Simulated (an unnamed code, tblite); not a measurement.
Cost and result up the ladder for V(OPh)Cl3 (C6H5Cl3OV) (16 atoms). The state is a doublet with charge 0. Geometry: PBE-D4/def2-SVP.

Cartesian coordinates in Å:
```
V -0.903 -2.768 -0.953
O -0.809 -1.019 -1.057
C -0.251 0.011 -0.372
C -0.431 1.312 -0.890
C 0.128 2.402 -0.214
C 0.861 2.204 0.970
C 1.034 0.906 1.478
C 0.483 -0.197 0.816
H -1.008 1.437 -1.818
H -0.009 3.417 -0.615
H 1.298 3.065 1.497
H 1.607 0.748 2.404
H 0.612 -1.218 1.203
Cl -1.736 -3.163 1.006
Cl 1.162 -3.420 -0.932
Cl -2.038 -3.718 -2.520
```

The unnamed code on 6 threads of Intel Xeon on a shared host; xTB runs through tblite. Times are rough, summed over both states, and most runs start from the orbitals of an earlier one. No level here is sound enough to serve as a yardstick. The other state is a singlet.

The xTB rows come from tblite. No other spin state of charge 0 was run.

Raw xTB energies of ions are shifted by several eV, and xTB has no spin-polarisation term.

```
            level  functions  wall time  vertical IE (eV)                                    remarks
         GFN2-xTB         69          –             12.12                                          –
         GFN1-xTB         74          –             13.25                                          –
 PBE-D4/def2-TZVP        403       29 s              7.72  restricted singlet, untested (+1 singlet)
 B97M-V/def2-TZVP        403       86 s              8.25  restricted singlet, untested (+1 singlet)
PBE0-D4/def2-TZVP        403       97 s              8.80  restricted singlet, untested (+1 singlet)
```
